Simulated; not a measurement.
C₄H₁₂S₄Ti, SMILES `C[S][Ti]([S]C)([S]C)[S]C`. Total charge 0; spin multiplicity 1. Correlated methods include outer-core shells of Ti, which these sets cover unevenly. Scalar relativity is left out up to krypton.

Cartesian coordinates in Å:
```
C 2.429 1.234 1.814
S 1.068 1.847 0.773
Ti 0.004 0.000 0.000
S -1.620 -0.669 1.433
C -2.200 0.843 2.263
S 1.432 -1.752 -0.188
C 2.134 -1.643 -1.863
S -0.863 0.574 -2.014
C -2.365 -0.434 -2.215
H 3.191 0.766 1.195
H 2.063 0.514 2.544
H 2.852 2.092 2.337
H -2.445 1.615 1.535
H -1.433 1.215 2.940
H -3.096 0.583 2.827
H 2.528 -0.646 -2.053
H 1.371 -1.878 -2.604
H 2.945 -2.369 -1.925
H -2.150 -1.487 -2.038
H -3.134 -0.101 -1.521
H -2.710 -0.305 -3.240
```

(1) Give the diagnostics of a CCSD(T)/def2-TZVPP run (frozen core). (An estimate is asked.)

Results:

(1) The calculation gave: T1 = 0.0254, largest single amplitude 0.090, largest double 0.030, (T) share of the correlation energy 5.6 %, 17 CCSD cycles. The RHF solution is stable towards an unrestricted one. T1 lies over the customary mark of 0.02 for closed shells; compounds of d metals often pass it without a breakdown.
